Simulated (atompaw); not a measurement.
# How hard is this Ho (Z = 67) PAW (atompaw) potential?

```json
{
 "Element": "Ho (Z = 67)",
 "Generator": "atompaw 4.2.0.5",
 "Type": "PAW",
 "Functional": "PBE",
 "Relativity": "scalar-relativistic",
 "Frozen core": "[Kr] 4d10 4f10",
 "Valence charge": "11",
 "Reference configuration": "5s2 5p6 5d1 6s2 6p0",
 "Partial waves": "5s (bound): rc 2.25 bohr; 6s (bound): rc 3.00 bohr; 5p (bound): rc 2.30 bohr; 6p (bound, empty): rc 2.40 bohr; 5d (bound): rc 3.00 bohr; 5d channel at 0.85 Ry: rc 3.00 bohr",
 "Local potential": "bessel scheme, radius 2.75 bohr",
 "Core correction": "smooth core density matched at 1.90 bohr",
 "Augmentation charge": "besselshape compensation charge, radius 1.48 bohr; PAW radius 3.00 bohr; waves and projectors: custom polynom vanderbiltortho"
}
```

The pseudo-atom Hamiltonian at the reference potential is diagonalised in spherical Bessel functions j_l(qr) that vanish at 20 bohr, with q² up to the cutoff. All-electron valence levels (Ry): 5s -3.9990, 6s -0.3188, 5p -2.1413, 6p -0.0979, 5d -0.1616.

Problem. How do the lowest levels (Ry) of each channel move with the cutoff, and are there ghosts?

Solution.

```json
{"cutoff (Ry)": "8", "s #1": "-3.9854", "s #2": "-0.3187", "p #1": "-2.0468", "p #2": "-0.0932", "d #1": "-0.1582", "f #1": "0.0970", "Σ f·Δε (mRy)": "598.0"}
{"cutoff (Ry)": "10", "s #1": "-3.9970", "s #2": "-0.3188", "p #1": "-2.1154", "p #2": "-0.0968", "d #1": "-0.1611", "f #1": "0.0970", "Σ f·Δε (mRy)": "160.3"}
{"cutoff (Ry)": "12", "s #1": "-3.9980", "s #2": "-0.3188", "p #1": "-2.1363", "p #2": "-0.0977", "d #1": "-0.1612", "f #1": "0.0970", "Σ f·Δε (mRy)": "32.7"}
{"cutoff (Ry)": "15", "s #1": "-3.9981", "s #2": "-0.3188", "p #1": "-2.1401", "p #2": "-0.0978", "d #1": "-0.1613", "f #1": "0.0970", "Σ f·Δε (mRy)": "9.6"}
{"cutoff (Ry)": "18", "s #1": "-3.9987", "s #2": "-0.3188", "p #1": "-2.1402", "p #2": "-0.0978", "d #1": "-0.1616", "f #1": "0.0970", "Σ f·Δε (mRy)": "7.5"}
{"cutoff (Ry)": "21", "s #1": "-3.9989", "s #2": "-0.3188", "p #1": "-2.1406", "p #2": "-0.0979", "d #1": "-0.1616", "f #1": "0.0970", "Σ f·Δε (mRy)": "4.2"}
{"cutoff (Ry)": "25", "s #1": "-3.9990", "s #2": "-0.3188", "p #1": "-2.1412", "p #2": "-0.0979", "d #1": "-0.1616", "f #1": "0.0970", "Σ f·Δε (mRy)": "0.9"}
{"cutoff (Ry)": "30", "s #1": "-3.9990", "s #2": "-0.3188", "p #1": "-2.1413", "p #2": "-0.0979", "d #1": "-0.1616", "f #1": "0.0970", "Σ f·Δε (mRy)": "0.4"}
{"cutoff (Ry)": "35", "s #1": "-3.9990", "s #2": "-0.3188", "p #1": "-2.1413", "p #2": "-0.0979", "d #1": "-0.1616", "f #1": "0.0970", "Σ f·Δε (mRy)": "0.3"}
{"cutoff (Ry)": "400", "s #1": "-3.9990", "s #2": "-0.3188", "p #1": "-2.1413", "p #2": "-0.0979", "d #1": "-0.1616", "f #1": "0.0970", "Σ f·Δε (mRy)": "0.0"}
```

Result: no extra level below or beside the all-electron valence levels (s, p, d, f tested); 10 mRy is reached at 15 Ry and 1 mRy at 25 Ry.

Timing: the atompaw run behind this took 10 s (wall time) on one thread (processor not recorded).
